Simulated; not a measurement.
A set of 12 reactions (substitution), with CCSD(T)/CBS values in kJ/mol:

```csv
reaction,ΔE
`[CH3][SnH3]` + `OB(Cl)Cl` → `COB(Cl)Cl` + `[SnH4]`,81.0
`CC1(F)OCO1` + `[OH][Ti]([F])([Cl])[SeH]` → `C[Se][Ti]([OH])([F])[Cl]` + `FC1OCO1`,33.8
`CBC[SiH2]O` + H₂S → `CBCS` + `O[SiH3]`,57.6
`CCCCC` + `[SiH3][SeH]` → `CC[Se][SiH3]` + `CCC`,1.2
`C=[CH][In]([Cl])[Cl]` + `N[SiH2]S` → `C=CN[SiH2]S` + `[Cl][InH][Cl]`,32.2
`C=CCC=C` + `OBS` → `C=CSBO` + `C=CC`,13.1
`C[CH2][In]([OH])[OH]` + H₂S → `CCS` + `[OH][InH][OH]`,27.7
`[CH3][Ga]([SH])[CH2]F` + `CC(=N)O` → `C/N=C(\C)O` + `F[CH2][GaH][SH]`,71.2
`FC#C[CH2][GeH3]` + NH₃ → `NC#CF` + `[CH3][GeH3]`,51.4
`[CH3][GeH]([NH2])[NH2]` + `[NH2][GaH2]` → `C[NH][GaH2]` + `[NH2][GeH2][NH2]`,79.5
`CC[O][In]([F])[F]` + `[OH][SnH2][Br]` → `C[O][SnH2][Br]` + `C[O][In]([F])[F]`,77.2
`F[CH2][AlH2]` + `NCF` → `FCNCF` + `[AlH3]`,11.6
```

Program: an electronic-structure code. Geometries: PBE0-D4/def2-TZVP. ΔE: electronic, gas phase. CBS: MP2 limit from def2 TZ/QZ plus the TZ coupled-cluster correction, frozen cores. This one scheme is used for every species. Functionals use def2-TZVPP. Elements past krypton have def2 core potentials. For Br, Ga, Ge, In, Se, Sn, Ti outer-core shells are correlated without core-valence functions, which leaves a few kJ/mol of doubt a bond. Scalar relativity is left out up to krypton. Each species was taken in one conformer, which may not be the lowest. Close contacts that the SMILES don't draw, and that count in the energies: S···B 2.15 Å in `CBCS`.

(1) Give the mean, mean absolute and largest difference (level minus CCSD(T)/CBS, kJ/mol) for: PBE-D4, r2SCAN-D4, ωB97X-V, ωB97M-V, r2SCAN, HF/def2-TZVPP, MP2/def2-TZVPP, SCS-MP2/def2-TZVPP, CCSD(T)/def2-TZVPP, HF/def2-QZVPP, MP2/def2-QZVPP, SCS-MP2/def2-QZVPP, MP2/CBS(def2), CCSD/CBS(def2). (Estimate.)

The largest T1 diagnostic in the set is 0.023, for `[OH][Ti]([F])([Cl])[SeH]` (customary mark 0.02).

CCSD(T)/CBS is a level of theory with its own doubt, and the functionals carry their triple-zeta basis error, so these figures describe this set and don't rank the functionals.

## Answers

(1) The calculation gave: 
```tsv
level	mean	mean absolute	largest
PBE-D4	-8.2	8.2	-19.8
r2SCAN-D4	-5.1	5.8	-17.0
ωB97X-V	-5.3	7.0	-13.3
ωB97M-V	-3.2	4.8	-11.1
r2SCAN	-5.1	5.9	-16.5
HF/def2-TZVPP	-4.3	11.5	20.6
MP2/def2-TZVPP	-0.2	2.9	-5.6
SCS-MP2/def2-TZVPP	-2.2	2.6	-5.6
CCSD(T)/def2-TZVPP	-1.8	2.2	-5.8
HF/def2-QZVPP	-4.2	11.6	21.4
MP2/def2-QZVPP	0.8	3.4	6.1
SCS-MP2/def2-QZVPP	-1.2	1.7	-3.5
MP2/CBS(def2)	1.6	4.0	8.5
CCSD/CBS(def2)	0.7	1.6	5.6
```

Wall times of runs on species here (3 to 17 atoms): PBE-D4/def2-TZVPP single point (47 runs), 0.2 to 6.5 s each on 2 to 4 threads, plus one NVIDIA H100 GPU for 2 of the runs; wB97X-V/def2-TZVPP single point (47 runs), 0.45 to 17 s each on 2 to 4 threads, plus one NVIDIA H100 GPU for 2 of the runs; PBE0-D4/def2-TZVP relaxation (47 runs), 0.6 s to 2.4 min each on 2 to 4 threads, plus one NVIDIA H100 GPU for 3 of the runs; PBE0-D4/def2-TZVP vibrational analysis (36 runs), 2.9 s to 3.7 min each on 2 to 4 threads. They ran on various AMD EPYC, Arm Neoverse and Intel Xeon processors (where recorded). Some hosts and some GPUs were shared, and the program was a development build.
